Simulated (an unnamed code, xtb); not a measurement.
## Ranking isomers of C4H8O4

5 gas-phase structures of C4H8O4, from a drawn sample of its isomers (lower ones may exist). Each was relaxed with GFN2-xTB; where two conformers were screened, the lower at r2SCAN-D4/def2-SVP is listed:

A. `COC(=O)OCCO`, a singlet
B. `COC(OC)OC=O`, a singlet
C. `COCOCC(=O)O`, a singlet
D. `CO[C@H](CO)OC=O`, a singlet
E. `COCOC(=O)OC`, a singlet

**Question.** Which do you expect lowest at r2SCAN-D4/def2-SVP, and how would the others follow?

**Answer.** Calculated order at r2SCAN-D4/def2-SVP: A (0.0), E (26.9), C (44.1), D (62.0), B (71.9) kJ/mol.

Energies above the lowest of each column, in kJ/mol; the last columns are at B3LYP-D3(BJ)/def2-SVP geometries (a dash: not run or not comparable):

```tsv
structure	GFN2-xTB	HF/STO-3G	r2SCAN-D4/def2-SVP	B3LYP-D3(BJ)/def2-SVP	CCSD(T)/def2-SVP + ΔMP2/def2-TZVPP
A	0.0	12.6	0.0	0.0	0.0
E	8.0	0.0	26.9	29.2	30.1
C	64.6	44.9	44.1	43.4	37.4
D	86.3	78.4	62.0	59.7	–
B	76.0	39.9	71.9	70.2	–
```

CCSD(T)/def2-SVP + ΔMP2/def2-TZVPP puts A lowest of those it was run on; HF/STO-3G picks E. Some further structures that were screened fall inside this span and aren't listed. Flexible structures stand in one conformer each, not always the lowest. E keeps a small imaginary mode. Frequencies (GFN2-xTB) were run for A, C, E alone. ΔMP2 is the change of the MP2 energy from the smaller to the larger basis.

Over these structures GFN2-xTB departs from r2SCAN-D4/def2-SVP by 13.1 kJ/mol on average once a common shift is removed. The r2SCAN-D4/def2-SVP energy: about 2.1 s on a shared host (unnamed code).

Hardware used for the timed runs behind this: 4 threads of Arm Neoverse V1. The machines were shared, and the unnamed code was a development build.
